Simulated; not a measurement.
Program: an electronic-structure code. Geometries: PBE0-D4/def2-TZVP. ΔE: electronic, gas phase. CCSD(T)/CBS is the MP2 limit (def2-TZVPP, def2-QZVPP) plus CCSD(T) − MP2 in def2-TZVPP, frozen cores. DFT in def2-TZVPP. Elements past krypton have def2 core potentials. For Ge, Sn outer-core shells are correlated without core-valence functions, which leaves a few kJ/mol of doubt a bond. Scalar relativity is left out up to krypton. Each species was taken in one conformer, which may not be the lowest.

`[CH3][AlH][SnH2][SiH3]` + `FB[CH2][GeH3]` → `F[BH][SnH2][SiH3]` + `[CH3][AlH][CH2][GeH3]`  (redistribution)

```csv
level,ΔE (kJ/mol)
PBE-D4,81.5
PBE0-D4,84.3
r2SCAN,81.2
PBE0,84.3
CCSD(T)/def2-TZVPP,77.9
HF/def2-QZVPP,83.6
MP2/def2-QZVPP,79.8
HF/CBS(def2),83.5
```

Q: What does CCSD(T)/CBS give? (Best estimate.)

A: Computed: +79.4 kJ/mol. The listed levels differ from it by 2.1, 4.9, 1.8, 4.9, -1.5, 4.2, 0.4, 4.1 kJ/mol.

Largest T1 diagnostic among the species: 0.014.

In def2-TZVPP, CCSD(T) changes the Hartree–Fock value by −6.7 kJ/mol (the triples alone add −1.1 kJ/mol) and MP2 changes it by −5.3 kJ/mol.

CCSD(T)/CBS has its own doubt, a few kJ/mol and more with outer-core shells, so smaller differences from it don't rank the levels.

Wall-clock times of runs on species here (10 to 13 atoms): PBE-D4/def2-TZVPP single point (4 runs), 2 to 3.4 s each; CCSD(T)/def2-TZVPP single point (4 runs), 55 s to 5.9 min each. They ran on 4 threads of various AMD EPYC, Arm Neoverse and Intel Xeon processors. The hosts were shared, and the program was a development build.
